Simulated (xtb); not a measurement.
xtb input:

```bash
xtb mol.xyz --gfn 1 --sp --chrg 0 --uhf 1
```
mol.xyz:
```
13

C     -2.32161583     0.37088273     0.18788457
C     -0.84938544     0.13278303     0.07097530
C     -0.00662589     0.91900151    -0.70526235
C      1.35688451     0.63012366    -0.76097593
C      1.86837704    -0.44197946    -0.04086683
C      0.92743149    -1.14902420     0.69450120
N     -0.32368649    -0.90402977     0.76105526
H     -2.87408054    -0.51015572    -0.14420813
H     -2.63568999     1.22756701    -0.40681683
H     -2.59401088     0.54668984     1.23029734
H     -0.41253698     1.75223131    -1.26321708
H      2.01503332     1.24267206    -1.36606378
H      2.91669523    -0.70151979    -0.05491411
```

Question: Predict the final energy.

Answer: -18.99963 Eh (GFN1-xTB).
